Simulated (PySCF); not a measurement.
# From orbital energies to the Hartree-Fock energy

System: HF2O (SMILES F[OH+]F), charge +1, singlet, at a GFN2-xTB geometry. Level: HF/6-311G** in PySCF. Sums are taken with unrounded values, so a last digit can differ.

Occupied orbital energies (Eh, each doubly occupied): -26.75644, -26.75642, -21.21566, -2.15164, -1.99272, -1.68268, -1.24756, -1.17824, -1.16802, -1.06328, -1.02979, -1.02082, -0.96067. One-electron energy -540.70773 Eh, nuclear repulsion 84.87585 Eh.

Q: Work out the total energy, and say why twice the sum of orbital energies isn't the electronic energy.

A: Twice the sum of the occupied levels is -176.44785 Eh. It holds the one-electron energy once and the electron-electron energy twice, since each pair is counted from both sides: 2Σε = E1 + 2 E2. So E2 = (-176.44785 - (-540.70773))/2 = 182.12994 Eh, and E = E1 + E2 + E_nuc = -273.70194 Eh. PySCF's converged energy is -273.70194 Eh.
